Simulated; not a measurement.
Ta4+, 69 electrons, occupied as [Kr] 4d10 4f14 5s1 5p6 5d1 6p1 (not the ground configuration).

All-electron calculation, scalar-relativistic Kohn-Sham, exchange-only r2SCAN, spin-unpolarised, spherical densities, finite nucleus; meta-GGA in the generalised Kohn-Sham scheme; Fermi nuclear charge, rms radius 5.3507 fm. Program: a radial shooting solver on a logarithmic mesh with Libxc functionals.

Energy parts (eV):
| part | energy |
|---|---|
| total | -424316.61 |
| kinetic | 466198.94 |
| electron-nucleus | -1044537.31 |
| Hartree | 162443.74 |
| exchange | -8421.99 |

Orbitals (lengths in bohr, moments of r in powers of bohr; r(90%) holds 90 % of the orbital's charge):
| orbital | occ. | eigenvalue (eV) | r(90%) |
|---|---|---|---|
| 1s | 2 | -67491.42 | 0.0340 |
| 2s | 2 | -11665.00 | 0.122 |
| 2p | 6 | -10226.76 | 0.115 |
| 3s | 2 | -2721.679 | 0.300 |
| 3p | 6 | -2291.670 | 0.306 |
| 3d | 10 | -1788.936 | 0.288 |
| 4s | 2 | -601.8282 | 0.658 |
| 4p | 6 | -460.0349 | 0.708 |
| 4d | 10 | -277.3725 | 0.784 |
| 5s | 1 | -123.6110 | 1.55 |
| 5p | 6 | -87.9160 | 1.79 |
| 4f | 14 | -75.4865 | 1.04 |
| 5d | 1 | -45.1612 | 2.47 |
| 6s | 0 | -38.2692 | 3.55 |
| 6p | 1 | -29.8559 | 4.13 |
| 5f | 0 | -17.4993 | 4.97 |

The highest occupied level is 6p at -29.856 eV. The configuration is held as typed, so some empty levels lie below it. The density falls to 0.001 e/bohr^3 at r = 3.99 bohr. Summed over all electrons, <r^2> = 37.37 bohr^2, which gives a Langevin (diamagnetic) susceptibility term of -29.6 x 10^-6 cm^3/mol.

Time and hardware: the run behind this took 0.1 s on one thread (processor not recorded).
